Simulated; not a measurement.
Abstraction of F: C2HF3Sn + C4H9 → C2HF2Sn + C4H9F

Species: C2HF3Sn `C#[C][Sn]([F])([F])[F]`, singlet; C4H9 (2-butyl radical) `C[CH]CC`, doublet; C2HF2Sn `C#[C][Sn]([F])[F]`, doublet; C4H9F (2-fluorobutane) `CCC(C)F`, singlet. A radical takes F: the energy is the difference in strength between the Sn–F bond broken and the C–F bond made.

Shapes, held fixed at every level: PBE0-D4/def2-TZVP. Flexible molecules stand in one conformer, not always the lowest. Programs: an electronic-structure code. The zero-point and thermal change to 298 K, harmonic and unscaled (PBE0-D4/def2-TZVP), is +9.8 kJ/mol.

```csv
level,kind,ΔH(298 K) (kJ/mol),less CCSD(T)/def2-TZVPP,core time (sum over the molecules)
HF/def2-SVP,Hartree–Fock,+2.3,+3.5,–
PBE-D4/def2-TZVPP,GGA,-18.7,-17.5,46 s
B3LYP-D4/def2-TZVPP,global hybrid,-11.4,-10.2,77 s
r2SCAN0-D4/def2-TZVPP,global hybrid,+1.6,+2.8,97 s
wB97M-V/def2-TZVPP,range-separated hybrid,-12.8,-11.6,3.2 min
B2PLYP/def2-TZVPP,double hybrid,-4.6,-3.4,97 s
CCSD(T)/def2-SVP,coupled cluster or CI,-11.4,-10.2,3.1 min
CCSD(T)/def2-TZVPP,coupled cluster or CI,-1.2,0.0,2.5 h
```

The highest level, CCSD(T)/def2-TZVPP, gives ΔH(298 K) = -1.2 kJ/mol; the levels span -18.7 to +2.3. That is about zero within the method's error. They disagree on the sign: 2 of 8 are positive. The column of differences is taken from that level and isn't an error. No measured value is set beside it here. Open shells run unrestricted. For atoms past krypton def2 sets carry core potentials with scalar relativity. Outer-core shells of Sn are correlated, in sets that cover them unevenly. Core time is wall time times threads, on shared x86 and Arm servers, and rough.

Time and hardware: 32 timed runs behind this (inputs of 6 to 14 atoms) took 1.7 s to 24 min of wall time each (median 7 s), on 4 threads of Arm Neoverse V1 or Intel Xeon at 2.8 GHz (where recorded). For example: PBE-D4/def2-TZVPP single point (4 runs), 1.7 to 3.9 s each; CCSD(T)/def2-TZVPP single point (4 runs), 1.8 to 24 min each. The times give a sense of scale, and aren't a controlled comparison. Some hosts were shared, so the times are rough. The program was a development build.
